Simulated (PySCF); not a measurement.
# Computed structure and properties of [Bi(CN)2]+

System: [Bi(CN)2]+ (singlet); start: template (C2v). Method: PySCF 2.14.0, RKS PBE0, Bi def2-SVP with ECP60, C def2-SVP, N def2-SVP; non-relativistic Hamiltonian with scalar-relativistic core potentials where named; density fitting; no spin-orbit coupling.

Input of the relaxation:

```python
mol = gto.M(atom='''
Bi     0.00000     0.00000    -0.23842
C      2.09840    -0.00000     0.70068
N      3.16640    -0.00000     1.17858
C     -2.09840     0.00000     0.70068
N     -3.16640     0.00000     1.17858''',
    basis={'Bi': 'def2-SVP', 'C': 'def2-SVP', 'N': 'def2-SVP'},
    ecp={'Bi': 'def2-SVP'},
    charge=1, spin=0)
mf = dft.RKS(mol, xc='PBE0')
mf.grids.atom_grid = (50, 194)
mf = mf.density_fit()  # fitting sets: Bi def2-universal-JKFIT, C def2-universal-JKFIT, N def2-universal-JKFIT
mf.conv_tol = 1e-08; mf.max_cycle = 55
mf.kernel(dm0)  # dm0: converged density of the start geometry
# quasi-Newton relaxation in Cartesian coordinates to a largest gradient under 0.00045 Eh/bohr, steps kept in the point group
```

Run from Python with OMP_NUM_THREADS=2; the lines above give its settings. Where DIIS fails, smearing, a level shift and second-order steps follow.
It took 17 s on 2 threads of Arm Neoverse V2, on a shared host, from the converged density of the start.

Course of the relaxation:

```
step  energy above end (eV)  largest force component within the symmetry (eV/Å)
   0                 1.0564                                               1.178
   1                 0.5641                                               0.934
   2                 0.1894                                               0.451
   3                 0.0839                                               0.263
   4                 0.0578                                               0.212
   5                 0.0384                                               1.354
   6                 0.0196                                               0.215
   7                 0.0077                                               0.266
   8                 0.0050                                               0.549
   9                 0.0018                                               0.092
  10                 0.0007                                               0.034
  11                 0.0001                                               0.066
  12                 0.0000                                               0.002
```

Relaxed geometry (C2v):

```xyz
5

Bi    0.0000    0.0000   -0.8021
C     1.5595    0.0000    0.7090
N     2.4577    0.0000    1.4521
C    -1.5595    0.0000    0.7090
N    -2.4577    0.0000    1.4521
```

```csv
contact,Å
Bi1–C2 (CN),2.171
Bi1–C4 (CN),2.171
```

On the finer grid (75, 302):

* HOMO: -15.21 eV
* LUMO: -11.35 eV
* Dipole about the centre of mass: 4.24 D
* Set of Mulliken populations of Bi1 outside the core potential: s 3.89, p 7.63, d 10.12
* D3(BJ) dispersion energy (not in the energies): -0.127 eV

| atom | Mulliken (e) | Löwdin (e) | spin (e) |
| --- | --- | --- | --- |
| Bi1 | 1.36 | 1.25 | 0.00 |
| C2 | -0.28 | -0.24 | 0.00 |
| N3 | 0.10 | 0.12 | 0.00 |
| C4 | -0.28 | -0.24 | 0.00 |
| N5 | 0.10 | 0.12 | 0.00 |

On the grid (50, 194), as all that follows. Harmonic modes: a minimum; lowest 73 cm⁻¹ (negative: unstable), highest 2292 cm⁻¹, zero-point energy 0.395 eV.

Taking off one CN (charge -1, singlet; the rest: singlet) in vacuum, both parts rigid, costs 15.22 eV; the small basis without counterpoise inflates it. Most of it is the attraction of opposite charges; other ways to part are cheaper, and one spin state was tried for the rest.

Rigid scan of CN along the line from its metal:

```
distance to C2 (Å)  energy (eV)
              1.87        1.091
              1.97        0.419
              2.07        0.091
              2.17        0.000
              2.27        0.070
              2.37        0.248
              2.57        0.781
              2.87        1.713
              3.27        2.803
              3.77        3.746
```

One start shape was tried, so this needn't be the lowest isomer.
